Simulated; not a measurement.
`B[SiH](B)O` → `BB[SiH2]O`  (isomerisation)

Calculated with an electronic-structure code (gas phase, PBE0-D4/def2-TZVP geometries, no zero-point term in ΔE). CBS: MP2 limit from def2 TZ/QZ plus the TZ coupled-cluster correction, frozen cores. DFT in def2-TZVPP. One conformer a species, not always the lowest. Close contacts that the SMILES don't draw, and that count in the energies: H···B 1.34 Å in `BB[SiH2]O`.

Problem. Is it downhill or uphill in electronic energy at CCSD(T)/CBS, and by how much? (Estimate.)

Solution. The calculation gave: Downhill: ΔE = -53.4 kJ/mol.

Problem. What do these levels give: LDA (SPW92), revPBE-D4, BLYP-D4, PBE, CCSD(T)/def2-SVP, MP2/def2-QZVPP? (An estimate is asked.)

Solution. The program gave: LDA (SPW92) -107.7, revPBE-D4 -64.3, BLYP-D4 -42.9, PBE -71.9, CCSD(T)/def2-SVP -37.5, MP2/def2-QZVPP -68.1 kJ/mol.

Largest T1 diagnostic among the species: 0.014.

From BLYP to BHLYP (50 % exact exchange), in def2-TZVPP and without D4, ΔE moves by +19.1 kJ/mol. Leaving LDA and LC-ωPBE aside and taking each functional with its dispersion term where it has one, the values, not all of them listed here, spread over 51.4 kJ/mol, from PBE-D4 to BHLYP-D4. LDA lies −35.8 kJ/mol from PBE without D4.

Wall-clock times of runs on species here (10 atoms): revPBE-D4/def2-TZVPP single point (2 runs), 2 to 4.6 s each; PBE0-D4/def2-TZVP vibrational analysis (2 runs), 1.9 to 3.1 min each. They ran on 2 threads of Arm Neoverse V2 or Intel Xeon Platinum 8259CL. The hosts were shared with other jobs. The program was a development build.
